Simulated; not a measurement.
Species: the calcium ion Ca4.75+. Configuration: [Ne] 3s2 3p(up 2, down 1.25) (fractional occupations, a model configuration). All-electron calculation, non-relativistic Kohn-Sham, PBE, spin-polarised, spherical densities, point nucleus. Program: a radial shooting solver on a logarithmic mesh with Libxc functionals.

Normalised radial functions P(r) = r R(r), r in bohr:

r         2p down
0.003977   0.0038
0.005016   0.0060
0.006326   0.0094
0.007978   0.0147
0.01006    0.0229
0.01269    0.0355
0.016      0.0547
0.02018    0.0835
0.02545    0.1261
0.03235    0.1906
0.0408     0.2795
0.05145    0.4016
0.06489    0.5631
0.08183    0.7659
0.1032     1.0035
0.1301     1.2565
0.1641     1.4896
0.207      1.6524
0.261      1.6909
0.3292     1.5700
0.4151     1.2965
0.5236     0.9288
0.6603     0.5602
0.8327     0.2746
1.05       0.1041
1.324      0.0286
1.67       0.0053
2.106      0.0006
2.656      0.0000
3.35       0.0000

2p down: eigenvalue -409.93 eV, 0 radial nodes, <r> = 0.327 bohr, 90 % of the charge inside 0.539 bohr.

Time and hardware: the run behind this took 0.08 s of wall time on one thread (processor not recorded).
